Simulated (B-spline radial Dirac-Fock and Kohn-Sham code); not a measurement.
# Core and valence levels of Es⁴⁶⁺

System: einsteinium as Es⁴⁶⁺ in the configuration [Kr] 4d10 4f7; nuclear rms radius 5.8505 fm (A = 252).

Input of the calculation (task.json; shells as n, l, electrons):

```json
{"items": [{
  "Z": 99,
  "q": 46,
  "cfg": [[1, 0, 2], [2, 0, 2], [2, 1, 6], [3, 0, 2], [3, 1, 6], [3, 2, 10], [4, 0, 2], [4, 1, 6], [4, 2, 10], [4, 3, 7]],
  "A": 252,
  "rrms": 5.8505,
  "do": ["binding"]
}]}
```

Command: `python xray_run.py task.json out`

The computed values come from a radial finite-basis atomic code: relaxed Dirac-Fock hole states (ΔSCF) with Breit and QED corrections and a finite nucleus. The model has no electron correlation. Energies are counted from the vacuum level.

All terms are in eV, carry their sign (relaxation lowers the binding energy) and add up to the binding energy; ⟨r⟩ is the mean radius of the orbital in the initial state.

```
subshell  −ε (Koopmans)  relaxation    Gaunt  retardation      QED  binding energy  ⟨r⟩ (bohr)
       K       141467.3      -84.86  -689.33        67.09  -333.84        140426.4       0.012
      L1        28989.4      -40.78   -88.69         7.20   -58.14         28809.0       0.050
      L2        28072.7      -47.03  -147.75        13.24    -6.89         27884.3       0.040
      L3        22515.0      -39.54   -90.22        22.34    -8.16         22399.4       0.051
      M1         9009.9      -15.42   -19.28         1.68   -13.79          8963.1       0.131
      M2         8593.6      -16.94   -31.12         2.28    -2.11          8545.7       0.122
      M3         7263.5      -13.74   -18.83         4.82    -2.35          7233.4       0.142
      M4         6625.2      -16.89   -14.24         1.44     0.81          6596.3       0.122
      M5         6369.0      -15.82   -10.36         1.57     0.20          6344.6       0.128
      N1         3718.8       -3.06    -5.79         0.58    -4.11          3706.4       0.275
      N2         3525.5       -3.28    -9.00         0.71    -0.60          3513.3       0.271
      N3         3128.4       -2.42    -5.32         1.47    -0.71          3121.4       0.303
      N4         2825.7       -2.78    -3.73         0.43     0.21          2819.9       0.293
      N5         2751.3       -2.50    -2.65         0.48     0.04          2746.6       0.302
    N6,7         2374.7       -3.14    -0.87         0.13     0.18          2371.0       0.280
```

For the deepest level, K (1s), the Breit terms make up -0.443 % of the binding energy, QED -0.238 % and orbital relaxation -0.060 %.

Spin-orbit splittings: 2p 5484.9 eV, 3p 1312.3 eV, 3d 251.7 eV, 4p 391.9 eV, 4d 73.22 eV.

Going to the tabulated ground configuration of the next ion removes an electron from N6,7 (4f), computed at 2371.0 eV. NIST lists 2300 ± 120 eV as the ionisation energy of this species (theoretical), -71.01 eV from the computed value, within the stated uncertainty.
